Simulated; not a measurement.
A nudged elastic band was laid between two geometries of ClGeH3O (6 atoms, charge 0, multiplicity 1).

Level of theory: RKS PBE-D4/def2-SVP.

```yaml
movable_images: 7
climbing_image: yes
spring: 5.0 eV/Å²
optimiser: quadratic models (default)
start_path: through a guess of the saddle point
force_threshold: 0.05 eV/Å
iteration_limit: 60
end_points: relaxed
```

Image 0:

```xyz
6
Properties=species:S:1:pos:R:3
Ge 0.273 -0.062 -0.017
Cl 0.461 0.095 2.154
H 1.669 0.087 -0.652
O -0.656 1.331 -0.644
H -1.562 1.347 -0.282
H -0.449 -1.407 -0.290
```

Image 8:

```xyz
6
Properties=species:S:1:pos:R:3
Ge -0.165 -0.373 -0.983
Cl 1.412 -0.107 1.516
H 2.382 0.493 0.892
O -0.976 1.258 -0.908
H -1.732 1.260 -0.291
H -1.185 -1.138 0.044
```

Question: What changes between the two ends?

Answer: Bonds broken: Ge1–Cl2, Ge1–H3. Bonds formed: Cl2–H3. ClGeH3O becomes ClH + GeH2O.

Question: What energy profile does the band end with?

Answer: The run converged. The highest image is number 4 of 0 to 8, 1.95 eV above the first end and 0.35 eV above the last; the last end lies 1.59 eV above the first. A vibrational analysis at the climbing image gives one clearly imaginary mode, 761i cm⁻¹: a first-order saddle point. The orbitals stay closed-shell, which can raise the energy where a bond breaks towards radicals; this wasn't checked here.

| image | path coordinate (Å) | energy (eV) | Ge1–Cl2 (Å) | Ge1–H3 (Å) | Cl2–H3 (Å) |
| --- | --- | --- | --- | --- | --- |
| 0 | 0.00 | 0.00 | 2.18 | 1.54 | 3.05 |
| 1 | 0.38 | 0.08 | 2.19 | 1.53 | 2.84 |
| 2 | 0.77 | 0.56 | 2.23 | 1.52 | 2.45 |
| 3 | 1.15 | 1.48 | 2.39 | 1.53 | 2.06 |
| 4 | 1.53 | 1.95 | 2.60 | 1.65 | 1.70 |
| 5 | 1.97 | 1.69 | 2.88 | 2.01 | 1.37 |
| 6 | 2.40 | 1.63 | 3.09 | 2.48 | 1.31 |
| 7 | 2.83 | 1.61 | 3.02 | 2.95 | 1.30 |
| 8 | 3.27 | 1.59 | 2.97 | 3.28 | 1.30 |

Question: What is the geometry of the highest image?

Answer: 
```xyz
6
Properties=species:S:1:pos:R:3
Ge 0.237 -0.054 -0.510
Cl 1.120 -0.023 1.931
H 1.644 0.130 0.323
O -0.795 1.405 -0.669
H -1.728 1.215 -0.452
H -0.743 -1.279 -0.352
```

Question: What are the harmonic wavenumbers there?

Answer: 761i, 132, 281, 364, 545, 556, 681, 730, 899, 1621, 1957, 3712 cm⁻¹.

The run took 3 min on 1 thread of Arm Neoverse V1 (shared host), peak memory 0.14 GiB.
